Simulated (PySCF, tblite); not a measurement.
Isomers of C6H10N2. Level: GFN2-xTB in tblite, geometry and Hessian alike; calculated harmonic values, unscaled, isolated species. The method is semi-empirical: single wavenumbers can be off by several per cent or more. One conformer each.

Electronic energies: PBE0/pcSseg-1 single points on the GFN2-xTB geometries (PySCF, gas phase).

```tsv
SMILES	electronic energy, lowest = 0 (kJ/mol)
Cc1cnn(C)c1C	0.0
CNc1ccn(C)c1	36.4
[H]/N=C(\C)CCCC#N	37.3
C=CN1C[C@H](C)C=N1	129.3
```

Task: How do GFN2-xTB zero-point energies change the relative energies?

Result: 
```tsv
SMILES	ZPE (kJ/mol)	of it from modes above 1550 cm⁻¹	electronic (kJ/mol)	with ZPE, lowest = 0 (kJ/mol)	lowest mode (cm⁻¹)	rings
Cc1cnn(C)c1C	396.8	190.5	0.0	0.0	57	1
CNc1ccn(C)c1	396.8	193.4	36.4	36.4	48	1
[H]/N=C(\C)CCCC#N	393.7	205.8	37.3	34.3	29	0
C=CN1C[C@H](C)C=N1	395.9	202.1	129.3	128.5	76	1
```

The zero-point energies span 3.1 kJ/mol, from `[H]/N=C(\C)CCCC#N` to `CNc1ccn(C)c1`. The lowest isomer stays, but the order above it changes.

Task: And how do the electronic energies of GFN2-xTB itself compare?

Result: `Cc1cnn(C)c1C` 0.0; `CNc1ccn(C)c1` 29.7; `[H]/N=C(\C)CCCC#N` 161.2; `C=CN1C[C@H](C)C=N1` 121.8 kJ/mol, lowest = 0. Against the energies above, taken from the same isomer `Cc1cnn(C)c1C`, the largest difference is 123.9 kJ/mol.

Task: What do entropy and thermal enthalpy add at 298.15 K and 1 bar (rigid rotor, harmonic oscillator, one conformer each)?

Result: 
| SMILES | point group | symmetry number | S (J/(mol K)) | H − H(0) (kJ/mol) | ZPE + H − H(0) − TS (kJ/mol) |
| --- | --- | --- | --- | --- | --- |
| Cc1cnn(C)c1C | Cs | 1 | 385.5 | 25.99 | 307.8 |
| CNc1ccn(C)c1 | C1 | 1 | 381.5 | 25.19 | 308.3 |
| [H]/N=C(\C)CCCC#N | C1 | 1 | 405.2 | 27.06 | 300.0 |
| C=CN1C[C@H](C)C=N1 | C1 | 1 | 368.1 | 23.97 | 310.2 |

Wall times with 18 atoms in the input, where recorded: PBE0/pcSseg-1 NMR shielding in PySCF (4 runs), 25 to 72 s each. They ran on one thread of various Arm Neoverse and Intel Xeon processors (where recorded). Some hosts were shared with other jobs, which can slow a run.
